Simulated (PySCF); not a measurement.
These are calculated values, M06-2X/def2-TZVP in PySCF (grid level 3) at geometries from PBE0-D3(BJ)/def2-SVP. Enthalpies at 298.15 K use unscaled GFN2-xTB harmonic frequencies. These were taken at the GFN2-xTB minima.

**Question.** Rank by C–H bond dissociation enthalpy (kJ/mol), weakest such bond computed, lowest first.
A. `FC(F)(F)[C@@H]1CO1` (C3H3F3O)
B. isopentane, `CCC(C)C` (C5H12)
C. `COc1cc1=O` (C4H4O2)
D. dimethylethylborane, `CCB(C)C` (C4H11B)
E. `Fc1cc[se]c1` (C4H3FSe)
F. `CN([SiH3])[SiH3]` (CH9NSi2)

**Answer.** D (368), F (385), B (399), C (417), A (439), E (478).

Sites or products: `CN([SiH3])[SiH3]` (CH9NSi2): `[CH2]N([SiH3])[SiH3]` + H•; `Fc1cc[se]c1` (C4H3FSe): `Fc1[c]c[se]c1` + H•; isopentane: `CC[C](C)C` + H•; `COc1cc1=O` (C4H4O2): `[CH2]Oc1cc1=O` + H•; 1,1,1-trifluoro-2,3-epoxypropane: `FC(F)(F)[C@@H]1[CH]O1` + H•; dimethylethylborane: `C[CH]B(C)C` + H•.

Others at the same level:
```
                                             molecule  C–H bond dissociation enthalpy (kJ/mol), weakest such bond computed
        isopropyldifluoroborane, CC(C)B(F)F (C3H7BF2)                                                                  355
           fluorodimethoxyborane, COB(F)OC (C2H6BFO2)                                                                  406
                                 OB(O)C1CC1 (C3H7BO2)                                                                  426
1,1,2-trifluorobuta-1,3-diene, C=CC(F)=C(F)F (C4H3F3)                                                                  441
```

Run times: 10 timed runs behind this (inputs of 9 to 17 atoms) needed 3.5 to 14 min of wall time each (median 8.2 min), on one thread of various AMD EPYC, Arm Neoverse and Intel Xeon processors. The hosts were shared with other jobs, which can slow a run.
